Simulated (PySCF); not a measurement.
C₄H₅ (SMILES C=[C]C=C), doublet, at a GFN2-xTB geometry. Base run: TPSS/6-31G in PySCF.

PySCF was given this input:
```python
from pyscf import gto, scf, dft

mol = gto.M(
    atom='''
C     0.84692229    1.66620199   -0.08747240
C     0.09879661    0.62624235    0.04234718
C    -0.68909255   -0.45553461    0.18070429
C    -0.31450294   -1.74723046   -0.10483390
H     1.47874189    2.03273611    0.71229901
H     0.89057657    2.24159017   -1.00409682
H    -1.69512568   -0.27739734    0.54712238
H     0.67137918   -1.97107091   -0.46990799
H    -0.99831246   -2.56393367    0.03011240
''',
    basis='6-31g',
    spin=1,
    verbose=4,
)

mf = dft.UKS(mol)
mf.xc = 'tpss'
mf.kernel()
```

Variants of this job, named by their change:

```
change                                       ΔE vs base (µEh)  SCF cycles  <S^2>        outcome
-------------------------------------------  ----------------  ----------  -----  -------------
base                                                      0.0          12  0.772      converged
level_shift = 0.5 (with mf.max_cycle = 100)               0.0          25  0.772      converged
init_guess = 1e                                           0.0          23  0.772      converged
init_guess = atom                                         0.0          13  0.772      converged
conv_tol = 1e-11                                          0.0          15  0.772      converged
init_guess = mod_huckel                                   0.0          14  0.772      converged
init_guess = vsap                                         0.0          13  0.772      converged
DIIS = EDIIS                                                -          50      -  not converged
diis = off (with mf.max_cycle = 100)                        -         100      -  not converged
conv_tol = 1e-12                                          0.0          15  0.772      converged
level_shift = 1.0 (with mf.max_cycle = 100)               0.0          42  0.772      converged
diis_space = 20                                           0.0          12  0.772      converged
conv_tol = 1e-4                                          55.7           6  0.771      converged
```

Open shells are given as the SCF converged; they aren't shown to be the lowest states, and a large step between rows can be another state.
